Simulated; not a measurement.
Species: CH5BS2, net charge 0, singlet state. SMILES: CB(S)S

Atoms: C1, B2, S3, S4, H5, H6, H7, H8, H9. Bonds: C1-B2, C1-H5, C1-H6, C1-H7, B2-S3, B2-S4, S3-H8, S4-H9.

Optimised bond lengths (Å) and angles (degrees) at several levels: HF/def2-TZVP with the program; SVWN5/def2-TZVP with the program; r2SCAN/def2-TZVP with the program; B3LYP-D3(BJ)/def2-TZVP with the program; PBE0/def2-TZVP with the program; wB97X-V/def2-TZVP with the program; MP2/def2-TZVP with the program.

```json
[
 {"coordinate": "C1-B2", "HF/def2-TZVP": "1.577", "SVWN5/def2-TZVP": "…", "r2SCAN/def2-TZVP": "1.567", "B3LYP-D3(BJ)/def2-TZVP": "1.568", "PBE0/def2-TZVP": "1.567", "wB97X-V/def2-TZVP": "1.573", "MP2/def2-TZVP": "1.571"},
 {"coordinate": "C1-H5", "HF/def2-TZVP": "1.083", "SVWN5/def2-TZVP": "…", "r2SCAN/def2-TZVP": "1.092", "B3LYP-D3(BJ)/def2-TZVP": "1.091", "PBE0/def2-TZVP": "1.092", "wB97X-V/def2-TZVP": "1.093", "MP2/def2-TZVP": "1.090"},
 {"coordinate": "C1-H6", "HF/def2-TZVP": "1.087", "SVWN5/def2-TZVP": "…", "r2SCAN/def2-TZVP": "1.095", "B3LYP-D3(BJ)/def2-TZVP": "1.094", "PBE0/def2-TZVP": "1.095", "wB97X-V/def2-TZVP": "1.096", "MP2/def2-TZVP": "1.094"},
 {"coordinate": "B2-S3", "HF/def2-TZVP": "1.817", "SVWN5/def2-TZVP": "…", "r2SCAN/def2-TZVP": "1.806", "B3LYP-D3(BJ)/def2-TZVP": "1.808", "PBE0/def2-TZVP": "1.802", "wB97X-V/def2-TZVP": "1.806", "MP2/def2-TZVP": "1.803"},
 {"coordinate": "B2-S4", "HF/def2-TZVP": "1.813", "SVWN5/def2-TZVP": "…", "r2SCAN/def2-TZVP": "1.803", "B3LYP-D3(BJ)/def2-TZVP": "1.805", "PBE0/def2-TZVP": "1.799", "wB97X-V/def2-TZVP": "1.802", "MP2/def2-TZVP": "1.799"},
 {"coordinate": "S3-H8", "HF/def2-TZVP": "1.328", "SVWN5/def2-TZVP": "…", "r2SCAN/def2-TZVP": "1.345", "B3LYP-D3(BJ)/def2-TZVP": "1.344", "PBE0/def2-TZVP": "1.344", "wB97X-V/def2-TZVP": "1.341", "MP2/def2-TZVP": "1.339"},
 {"coordinate": "S4-H9", "HF/def2-TZVP": "1.329", "SVWN5/def2-TZVP": "…", "r2SCAN/def2-TZVP": "1.346", "B3LYP-D3(BJ)/def2-TZVP": "1.345", "PBE0/def2-TZVP": "1.344", "wB97X-V/def2-TZVP": "1.341", "MP2/def2-TZVP": "1.340"},
 {"coordinate": "B2-C1-H5", "HF/def2-TZVP": "113.1", "SVWN5/def2-TZVP": "…", "r2SCAN/def2-TZVP": "113.5", "B3LYP-D3(BJ)/def2-TZVP": "113.4", "PBE0/def2-TZVP": "113.4", "wB97X-V/def2-TZVP": "113.3", "MP2/def2-TZVP": "113.3"},
 {"coordinate": "B2-C1-H6", "HF/def2-TZVP": "110.2", "SVWN5/def2-TZVP": "…", "r2SCAN/def2-TZVP": "110.4", "B3LYP-D3(BJ)/def2-TZVP": "110.4", "PBE0/def2-TZVP": "110.4", "wB97X-V/def2-TZVP": "110.2", "MP2/def2-TZVP": "110.2"},
 {"coordinate": "H5-C1-H6", "HF/def2-TZVP": "108.1", "SVWN5/def2-TZVP": "…", "r2SCAN/def2-TZVP": "107.9", "B3LYP-D3(BJ)/def2-TZVP": "107.9", "PBE0/def2-TZVP": "107.9", "wB97X-V/def2-TZVP": "108.1", "MP2/def2-TZVP": "108.1"},
 {"coordinate": "H6-C1-H7", "HF/def2-TZVP": "107.0", "SVWN5/def2-TZVP": "…", "r2SCAN/def2-TZVP": "106.3", "B3LYP-D3(BJ)/def2-TZVP": "106.6", "PBE0/def2-TZVP": "106.6", "wB97X-V/def2-TZVP": "106.7", "MP2/def2-TZVP": "106.7"},
 {"coordinate": "C1-B2-S3", "HF/def2-TZVP": "122.4", "SVWN5/def2-TZVP": "…", "r2SCAN/def2-TZVP": "122.9", "B3LYP-D3(BJ)/def2-TZVP": "122.8", "PBE0/def2-TZVP": "122.9", "wB97X-V/def2-TZVP": "122.5", "MP2/def2-TZVP": "122.6"}
]
```

Question: Complete the blanks.

Answer: 
- C1-B2, SVWN5/def2-TZVP: 1.554
- C1-H5, SVWN5/def2-TZVP: 1.101
- C1-H6, SVWN5/def2-TZVP: 1.104
- B2-S3, SVWN5/def2-TZVP: 1.790
- B2-S4, SVWN5/def2-TZVP: 1.787
- S3-H8, SVWN5/def2-TZVP: 1.358
- S4-H9, SVWN5/def2-TZVP: 1.359
- B2-C1-H5, SVWN5/def2-TZVP: 113.6
- B2-C1-H6, SVWN5/def2-TZVP: 110.5
- H5-C1-H6, SVWN5/def2-TZVP: 107.8
- H6-C1-H7, SVWN5/def2-TZVP: 106.2
- C1-B2-S3, SVWN5/def2-TZVP: 123.2
